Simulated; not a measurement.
The numbers below are computed, except where a source is named.
No VI, 97 electrons, occupied as [Rn] 5f11. Code: a radial shooting solver on a logarithmic mesh with Libxc functionals. Model: Dirac Kohn-Sham, BLYP, spin-unpolarised, spherical densities, point nucleus; open shells fill j = l - 1/2 first.

Spin-orbit splittings of the eigenvalues, e(l+1/2) - e(l-1/2), with zeta = 2 splitting/(2l+1) and mean radii in bohr:

shell,occ.,splitting (eV),zeta (eV),<r> j=l-1/2,<r> j=l+1/2
2p,6,6501,4334,0.03802,0.04974
3p,6,1538,1026,0.1168,0.1377
3d,10,290.0,116.0,0.1180,0.1240
4p,6,421.4,280.9,0.2665,0.3060
4d,10,73.69,29.48,0.2991,0.3103
4f,14,20.72,5.920,0.2921,0.2974
5p,6,111.6,74.37,0.5601,0.6419
5d,10,16.48,6.591,0.6962,0.7232
5f,11,2.710,0.7743,0.9390,0.9621
6p,6,20.13,13.42,1.270,1.488

The run behind this took 0.23 s of wall time on one thread (processor not recorded).
